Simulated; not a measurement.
Geometry (Å), basis def2-TZVP:
```xyz
4

Sn    -0.02232     0.02218    -0.01022
H      0.26167    -1.13672    -1.25421
H     -0.60513    -0.78890     1.39467
H      1.45937     0.81655     0.37034
```

Output of a run of the program:

```
WARN dft: RAYON_NUM_THREADS=1 ignored (pool sized by the plan → 1); use --threads N
Functional definition: PBE
integrals: 0.01 GiB planned
520 factors; their error is unknown
mean field: 0.16 GiB planned
mean field evaluation 1: about -5877.5250 eV, gradient 1.1e1 eV
mean field evaluation 2: about -5877.8389 eV, gradient 1.0e1 eV
mean field evaluation 4: about -5878.4000 eV, gradient 2.2e-1 eV
mean field evaluation 8: about -5878.3965 eV, gradient 9.5e-3 eV
mean field -5878.39647472 eV, -216.0270859258 hartree, gradient 2.9e-5 eV, S^2 0.751204; 0 other end points of the search recorded, 0 dependent functions left out
the calculation of the forces begins
reference -5878.39652192 eV, -216.0270876602 hartree; 13, 12 occupied and 55, 56 virtual orbitals, 520 factors
relax step   1: F+E_penalty+E_count = -5878.39647472 eV  Δ(F+E_penalty+E_count) = +0.000e0 eV  max|allowed force component| = 8.109e-2 eV/Å  Δτ_max = 0.0000 Å  (26 SCF iters, accepted)
these checks for a lower state are left out or cut short: starts, cluster_reference, orbital_swaps, neighbouring_geometries, increment
integrals: 0.01 GiB planned
520 factors; their error is unknown
mean field: 0.16 GiB planned
mean field evaluation 16: about -5878.4011 eV, gradient 8.1e-1 eV
mean field -5878.39718130 eV, -216.0271118919 hartree, gradient 2.4e-5 eV, S^2 0.751192; 0 other end points of the search recorded, 0 dependent functions left out
the calculation of the forces begins
reference -5878.39722846 eV, -216.0271136251 hartree; 13, 12 occupied and 55, 56 virtual orbitals, 520 factors
relax step   2: F+E_penalty+E_count = -5878.39718130 eV  Δ(F+E_penalty+E_count) = -7.066e-4 eV  max|allowed force component| = 4.801e-2 eV/Å  Δτ_max = 0.0170 Å  (27 SCF iters, accepted)
these checks for a lower state are left out or cut short: starts, cluster_reference, orbital_swaps, neighbouring_geometries, increment
integrals: 0.01 GiB planned
520 factors; their error is unknown
mean field: 0.16 GiB planned
mean field -5878.39778542 eV, -216.0271340931 hartree, gradient 2.6e-5 eV, S^2 0.751194; 0 other end points of the search recorded, 0 dependent functions left out
the calculation of the forces begins
reference -5878.39783260 eV, -216.0271358268 hartree; 13, 12 occupied and 55, 56 virtual orbitals, 520 factors
relax step   3: F+E_penalty+E_count = -5878.39778542 eV  Δ(F+E_penalty+E_count) = -6.041e-4 eV  max|allowed force component| = 3.718e-3 eV/Å  Δτ_max = 0.0076 Å  (27 SCF iters, accepted)
these checks for a lower state are left out or cut short: starts, cluster_reference, orbital_swaps, neighbouring_geometries, increment
integrals: 0.01 GiB planned
520 factors; their error is unknown
mean field: 0.16 GiB planned
mean field evaluation 32: about -5878.4024 eV, gradient 5.3e-2 eV
mean field -5878.39778769 eV, -216.0271341764 hartree, gradient 4.0e-5 eV, S^2 0.751194; 0 other end points of the search recorded, 0 dependent functions left out
the calculation of the forces begins
reference -5878.39783486 eV, -216.0271359100 hartree; 13, 12 occupied and 55, 56 virtual orbitals, 520 factors
relax step   4: F+E_penalty+E_count = -5878.39778769 eV  Δ(F+E_penalty+E_count) = -2.267e-6 eV  max|allowed force component| = 8.978e-4 eV/Å  Δτ_max = 0.0005 Å  (19 SCF iters, accepted)
integrals: 0.01 GiB planned
520 factors; their error is unknown
mean field: 0.16 GiB planned
mean field -5878.39778769 eV, -216.0271341764 hartree, gradient 4.0e-5 eV, S^2 0.751194; 1 other end points of the search recorded, 0 dependent functions left out
the calculation of the forces begins
reference -5878.39783486 eV, -216.0271359100 hartree; 13, 12 occupied and 55, 56 virtual orbitals, 520 factors
Total energy: -5878.39783486 eV, -216.0271359100 hartree
Atom 0 at    -0.021177     0.021051    -0.009699 Å, force    -0.000898     0.000891    -0.000409 eV/Å
Atom 1 at     0.260645    -1.140803    -1.262649 Å, force     0.000266    -0.000531    -0.000298 eV/Å
Atom 2 at    -0.611173    -0.790958     1.401594 Å, force     0.000001    -0.000424     0.000509 eV/Å
Atom 3 at     1.465296     0.823814     0.371332 Å, force     0.000631     0.000065     0.000198 eV/Å
Dipole moment:    -0.045462     0.045187    -0.020814 e Å
```

Question: Write an input that produces this run.

Answer: This is not unique; one that fits is 
Input:
```yaml
crystal:
  periodic: [false, false, false]
  atoms:
    - {symbol: Sn, position_ang: [-0.02231820, 0.02218151, -0.01021587]}
    - {symbol: H, position_ang: [0.26167273, -1.13672385, -1.25421430]}
    - {symbol: H, position_ang: [-0.60513251, -0.78890477, 1.39467242]}
    - {symbol: H, position_ang: [1.45936983, 0.81655287, 0.37033548]}
basis:
  gaussian:
    orbitals: def2-TZVP
hamiltonian:
  xc: {name: PBE}
magnetization: {spin_polarized: true, initial_magnetization: 1}
relax: {f_tol: 0.003, max_steps: 100}
```
